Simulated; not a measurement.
Input:

Input:
```yaml
crystal:
  periodic: [false, false, false]
  atoms:
    - {symbol: Bi, position_ang: [-0.00000000, -0.00000000, -0.66894047]}
    - {symbol: B, position_ang: [0.00000000, 0.00000000, 1.37460998]}
    - {symbol: B, position_ang: [0.00000000, 0.00000000, 2.98974736]}
    - {symbol: O, position_ang: [0.00000000, 0.00000000, 4.21253402]}
basis:
  gaussian:
    orbitals: def2-SVPD
magnetization: {spin_polarized: true, initial_magnetization: 1}
correlation: {method: ccsd_t, electrons: outside_noble_gas}
```

Task: Predict the final energy.

Result: -338.13015 Eh (CCSD(T)/def2-SVPD). The basis has 95 functions.

This state (charge 0, doublet) is run at the relaxed geometry of the species with charge -1 and multiplicity 1.

The determinant is spin-contaminated: <S^2> is 1.21 against 0.75 for a pure state. It is a locally stable UHF solution (-337.68194 Eh), but not the lowest one found (-337.68781 Eh). The T1 diagnostic is large, 0.068, so a single-reference treatment is doubtful here.
